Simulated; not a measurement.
H, 1 electrons, occupied as 2p1 (not the ground configuration). All-electron calculation, scalar-relativistic Kohn-Sham, PBEsol, spin-unpolarised, spherical densities, finite nucleus; Gaussian nuclear charge, rms radius 0.8783 fm; without spin polarisation the odd electron is poorly described. Program: a radial shooting solver on a logarithmic mesh with Libxc functionals.

Normalised radial functions P(r) = r R(r), r in bohr:

```
   r/bohr * 1s, o 2p (the largest magnitude, 0.717, reaches the edge; | marks zero, & curves that meet)
  0.05008 o      *
   0.0602 o       *
  0.07295 o         *
  0.08768 o           *
   0.1062 o             *
   0.1277 o               *
   0.1547 o                  *
    0.186 o                     *
   0.2254 |o                        *
   0.2709 |o                            *
   0.3282 |o                                *
   0.3945 | o                                    *
    0.478 | o                                        *
   0.5746 |  o                                           *
   0.6963 |    o                                             *
   0.8369 |     o                                               *
    1.014 |        o                                             *
    1.219 |          o                                           *
    1.477 |              o                                    *
    1.775 |                 o                            *
    2.151 |                      o                *
    2.586 |                          o   *
    3.133 |                      *      o
    3.766 |              *                o
    4.563 |        *                       o
    5.485 |   *                          o
    6.646 | *                       o
    7.988 |*                  o
    9.679 *            o
    11.63 *      o
     14.1 *   o
    16.94 *o
```

1s (empty): eigenvalue -10.679 eV, 0 radial nodes, <r> = 1.58 bohr, 90 % of the charge inside 2.80 bohr. 2p: eigenvalue -1.515 eV, 0 radial nodes, <r> = 5.30 bohr, 90 % of the charge inside 8.42 bohr.

Time and hardware: the run behind this took 0.03 s of wall time on one thread (processor not recorded).
